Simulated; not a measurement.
A set of 12 reactions (ligand exchange), with CCSD(T)/CBS values in kJ/mol:

| reaction | ΔE |
| --- | --- |
| `O[SiH2]N[SiH2][AlH2]` + `[NH2][GeH2][OH]` → `O[SiH2][NH][GeH2][OH]` + `N[SiH2][AlH2]` | -11.2 |
| `CC[Si](N)(O)Br` + H–F → `CC[Si](N)(O)F` + HBr | -48.1 |
| `BB(F)OC` + NH₃ → `BN` + `COBF` | -174.3 |
| `B[NH][AlH][O]C` + H–F → `C[O][AlH][F]` + `BN` | -117.0 |
| `C#C[SiH2]CO` + H₂S → `C#C[SiH2]S` + CH₃OH | -68.1 |
| `[F][Zn][O][SiH3]` + HCl → `[F][Zn][Cl]` + `O[SiH3]` | -72.9 |
| `C[O][GeH3]` + HBr → `[GeH3][Br]` + CH₃OH | -57.2 |
| `CS[SiH](Cl)Cl` + `N[SiH](F)F` → `F[SiH](F)N[SiH](Cl)Cl` + CH₃SH | -4.1 |
| `[F][In]([SH])[SH]` + HBr → `[SH][In]([SH])[Br]` + H–F | -80.9 |
| `[NH2][Ga]([F])[GeH3]` + H₂S → `[NH2][Ga]([F])[SH]` + GeH₄ | -38.5 |
| `BB(F)OC` + `OB1CO1` → `BOB1CO1` + `COBF` | -148.6 |
| `CC(C)N[Si](Cl)(Cl)Cl` + H₂Se → `Cl[Si](Cl)(Cl)[SeH]` + `CC(C)N` | 17.0 |

Computed with an electronic-structure code on PBE0-D4/def2-TZVP structures; ΔE is electronic, products minus reactants. CBS: MP2 limit from def2 TZ/QZ plus the TZ coupled-cluster correction, frozen cores. This one scheme is used for every species. Functionals use def2-TZVPP. def2 core potentials past Kr. For Br, Ga, Ge, In, Se outer-core shells are correlated without core-valence functions, which leaves a few kJ/mol of doubt a bond. Scalar relativity is left out up to krypton. Each species was taken in one conformer, which may not be the lowest.

Give the mean, mean absolute and largest difference (level minus CCSD(T)/CBS, kJ/mol) for: PBE-D4, r2SCAN-D4, PBE0-D4, ωB97M-V, B2PLYP, PBE, r2SCAN, PBE0, HF/def2-TZVPP, CCSD(T)/def2-TZVPP, MP2/def2-QZVPP, SCS-MP2/def2-QZVPP, HF/CBS(def2), CCSD/CBS(def2). (An estimate is asked.)

The calculation gave: 
```tsv
level	mean	mean absolute	largest
PBE-D4	3.1	5.2	11.6
r2SCAN-D4	-0.1	3.1	9.8
PBE0-D4	0.4	3.4	8.8
ωB97M-V	-0.7	3.4	7.3
B2PLYP	-2.4	4.7	-14.9
PBE	1.5	6.3	14.3
r2SCAN	-0.7	3.7	10.7
PBE0	-1.0	4.3	-9.0
HF/def2-TZVPP	-9.5	11.9	-30.5
CCSD(T)/def2-TZVPP	0.6	3.4	7.9
MP2/def2-QZVPP	-1.4	3.5	-6.7
SCS-MP2/def2-QZVPP	-1.7	3.7	-7.6
HF/CBS(def2)	-9.6	12.5	-31.8
CCSD/CBS(def2)	-1.1	1.6	-4.7
```

The largest T1 diagnostic in the set is 0.017, for `[F][Zn][O][SiH3]` (customary mark 0.02).

CCSD(T)/CBS is a level of theory with its own doubt, and the functionals carry their triple-zeta basis error, so these figures describe this set and don't rank the functionals.

Wall times of runs on species here (2 to 16 atoms): PBE-D4/def2-TZVPP single point (39 runs), 0.2 to 15 s each on 2 to 4 threads, plus one NVIDIA H100 GPU for 5 of the runs; B97M-V/def2-TZVPP single point (32 runs), 0.45 to 22 s each on 2 to 4 threads, plus one NVIDIA H100 GPU for one of the runs; MP2/def2-QZVPP single point (25 runs), 3.2 to 34 s each on 2 to 4 threads, plus one NVIDIA H100 GPU for 6 of the runs; PBE0-D4/def2-TZVP vibrational analysis (32 runs), 1.2 s to 8.4 min each on 2 to 4 threads, plus one NVIDIA H100 GPU for one of the runs. They ran on various AMD EPYC, Arm Neoverse and Intel Xeon processors (where recorded). Some hosts and some GPUs were shared with other jobs. The program was a development build.
